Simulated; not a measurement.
`[SiH3][CH2][GaH][SH]` + `O[Si](O)(F)Cl` → `O[Si](F)(Cl)O[SiH3]` + `[CH3][GaH][SH]`  (ligand exchange at the Si–C bond)

Program: an electronic-structure code. Geometries: PBE0-D4/def2-TZVP. ΔE: electronic, gas phase. CBS: MP2 limit from def2 TZ/QZ plus the TZ coupled-cluster correction, frozen cores. This one scheme is used for every species. DFT in def2-TZVPP. B3LYP here is the variant with VWN-RPA as its local correlation; programs differ in this. For Ga outer-core shells are correlated without core-valence functions, which leaves a few kJ/mol of doubt a bond. Scalar relativity is left out up to krypton. Each species was taken in one conformer, which may not be the lowest.

`[SiH3][CH2][GaH][SH]`:

```xyz
11

Si   -0.316    0.852    1.283
C     0.272   -0.760    0.546
Ga    0.880   -0.582   -1.313
S    -0.614   -0.070   -2.851
H    -1.509    1.343    0.540
H    -0.687    0.706    2.717
H     0.747    1.890    1.183
H    -0.560   -1.472    0.564
H     1.085   -1.172    1.150
H     2.343   -0.750   -1.831
H    -1.640    0.015   -1.988
```

`O[Si](O)(F)Cl`:

Z-matrix (Å, degrees):
```
Si
O 1 1.612
F 1 1.584 2 111.4
O 1 1.620 2 108.8 3 120.5
Cl 1 2.024 2 108.3 3 -116.3
H 2 0.959 1 117.9 3 -89.5
H 4 0.958 1 119.1 2 -173.6
```

`O[Si](F)(Cl)O[SiH3]`:

```xyz
10

O     0.096   -0.634   -2.444
Si   -0.591    0.058   -1.157
F    -2.095   -0.413   -1.012
Cl   -0.600    2.054   -1.477
O     0.175   -0.317    0.202
Si    0.581    0.117    1.737
H     0.316   -1.566   -2.402
H     1.627   -0.826    2.199
H     1.103    1.505    1.741
H    -0.612    0.023    2.613
```

`[CH3][GaH][SH]`:

Cartesian coordinates in Å:
```
C 0.869 -0.180 0.754
Ga -0.038 0.202 -0.941
S -2.244 0.261 -1.018
H 1.533 -1.040 0.637
H 0.162 -0.387 1.558
H 1.488 0.673 1.043
H 0.647 0.488 -2.317
H -2.417 -0.018 0.284
```

**Question.** Is it downhill or uphill in electronic energy at CCSD(T)/CBS, and by how much? (An estimate is asked.)

**Answer.** Computed: Downhill: ΔE = -0.97 eV.

**Question.** What do these levels give: ωB97X-V, ωB97M-V, PBE, PBE0, B3LYP, HF/def2-TZVPP, MP2/def2-TZVPP, SCS-MP2/def2-TZVPP, CCSD/def2-TZVPP, HF/def2-QZVPP, SCS-MP2/def2-QZVPP, HF/CBS(def2)? (Estimate.)

**Answer.** The program gave: ωB97X-V -0.99, ωB97M-V -0.97, PBE -0.86, PBE0 -0.90, B3LYP -1.06, HF/def2-TZVPP -1.23, MP2/def2-TZVPP -0.97, SCS-MP2/def2-TZVPP -1.03, CCSD/def2-TZVPP -1.01, HF/def2-QZVPP -1.26, SCS-MP2/def2-QZVPP -1.04, HF/CBS(def2) -1.26 eV.

Largest T1 diagnostic among the species: 0.013.

In def2-TZVPP, CCSD(T) changes the Hartree–Fock value by +0.26 eV (the triples alone add +0.04 eV) and MP2 changes it by +0.26 eV. From PBE to PBE0 (25 % exact exchange), in def2-TZVPP and without D4, ΔE moves by −0.05 eV.

Wall times of runs on species here (7 to 11 atoms): PBE0-D4/def2-TZVPP single point (4 runs), 1.7 to 3.9 s each on 2 to 4 threads, plus one NVIDIA H100 GPU for one of the runs; B97M-V/def2-TZVPP single point, 9 s on 2 threads; wB97M-V/def2-TZVPP single point (4 runs), 2.6 to 13 s each on 2 to 4 threads, plus one NVIDIA H100 GPU for one of the runs; MP2/def2-QZVPP single point (3 runs), 2.7 to 26 s each on 2 to 4 threads, plus one NVIDIA H100 GPU for one of the runs; CCSD(T)/def2-TZVPP single point (4 runs), 3.1 s to 2.6 min each on 2 to 4 threads, plus one NVIDIA H100 GPU for 2 of the runs; PBE0-D4/def2-TZVP vibrational analysis, 2 min on 2 threads. They ran on AMD EPYC 7R13 or Arm Neoverse V2 (where recorded). Some hosts and some GPUs were shared, and the program was a development build.
